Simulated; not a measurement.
`CCO[SiH2]P` + H₂Se → `P[SiH2][SeH]` + `CCO`  (ligand exchange at the Si–O bond)

Gas-phase electronic energies from the program, PBE0-D4/def2-TZVP geometries. CCSD(T)/CBS adds triple-zeta CCSD(T) − MP2 to the extrapolated MP2 energy (def2 sets, frozen cores). Functionals use def2-TZVPP. For Se outer-core shells are correlated without core-valence functions, which leaves a few kJ/mol of doubt a bond. Scalar relativity is left out up to krypton. Each species was taken in one conformer, which may not be the lowest.

CCSD(T)/CBS gives +0.27 eV.

Q: Another level gave +0.18 eV. Which?
A. PBE0/def2-TZVPP
B. HF/def2-TZVPP
C. MP2/def2-TZVPP
D. SCS-MP2/def2-TZVPP

A: A. PBE0 0.18, SCS-MP2/def2-TZVPP 0.33, MP2/def2-TZVPP 0.28, HF/def2-TZVPP 0.42 eV.

Largest T1 diagnostic among the species: 0.012.

In def2-TZVPP, CCSD(T) changes the Hartree–Fock value by −0.10 eV (the triples alone add −0.02 eV) and MP2 changes it by −0.13 eV.

CCSD(T)/CBS has its own doubt, a few kJ/mol and more with outer-core shells, so smaller differences from it don't rank the levels.

Wall times of runs on species here: PBE0-D4/def2-TZVP vibrational analysis (3 runs), 4.5 s to 2.6 min each. They ran on 2 threads of AMD EPYC 7R13 or Arm Neoverse V1 (where recorded). Some shared hosts; development build.
